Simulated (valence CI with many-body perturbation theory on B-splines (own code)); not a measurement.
Md78+: what the settings do

Calculated by valence CI with perturbative core correlation (CI+MBPT): five valence electrons over a frozen Dirac-Fock core [Ar], a basis of 6 s, 6 p, 5 d, 5 f, 1 g functions for each j, with the one-electron correlation potential Σ1, the two-electron term Σ2, the three-electron term Σ3, Breit, model QED; selected CI, second order for the rest, scaled by the run's own slope (own B-spline code, finite nucleus).

The last digits are not significant, and no measured levels were compared; by estimate large intervals hold to a few tenths of a per cent, small ones and those within an open d or f shell to about a per cent. Only levels of the ground parity were solved; by the run's estimate the other parity begins above the list, which can be wrong where configurations are misplaced.

The reference run has the lowest level (3d3/2^4 3d5/2) J=5/2 and an ionisation energy of 10407.3 eV. Its largest variational space holds 9997 state functions.

Levels are named by their leading jj configuration (3d3/2^4 stands for four electrons in 3d with j = 3/2), which in mixed levels can hold well under half, so a name can repeat and another be missing. Letters in brackets count levels of one name in rising energy.

Changed runs:
A. correlating orbitals by l 3 3 3 3 1 → 3 1 4 4 2
B. size limit of the variational space 10000 → 3000; shift of the energy in Σ1 (hartree) 0 → -57.408; second order for the rest on → off
C. logarithmic knot step 0.27 → 0.2
D. logarithmic knot step 0.27 → 1.1 (bad on purpose)

Excitation energies of the reference run in cm⁻¹, and shifts in cm⁻¹:

```csv
Level,Reference,A,B,C,D
(3d3/2^3 3d5/2^2) J=5/2 [a],2335620,-14,+127424,+0.2,+46
(3d3/2^3 3d5/2^2) J=11/2,2450790,-140,+126673,+0.4,+60
(3d3/2^3 3d5/2^2) J=7/2 [a],2455520,+93,+127160,+0.4,+53
(3d3/2^3 3d5/2^2) J=3/2 [a],2493860,-99,+126945,+0.4,+51
(3d3/2^3 3d5/2^2) J=9/2,2537270,-141,+127190,+0.4,+56
(3d3/2^3 3d5/2^2) J=5/2 [b],2597330,-78,+127833,+0.3,+56
(3d3/2^3 3d5/2^2) J=7/2 [b],2643280,+129,+127502,+0.4,+56
(3d3/2^3 3d5/2^2) J=1/2,2676710,-120,+127432,+0.4,+54
(3d3/2^3 3d5/2^2) J=3/2 [b],2897690,-171,+128000,+0.4,+69
Ionisation energy (eV),10407.3,+0.0063,-22.7,+0.0013,+0.014
```

Timing: 5 timed runs behind this needed 9.7 to 16 s of wall time each (median 14 s), on one thread of Intel Xeon 6975P-C (Granite Rapids). The hosts were shared with other jobs, which can slow a run.
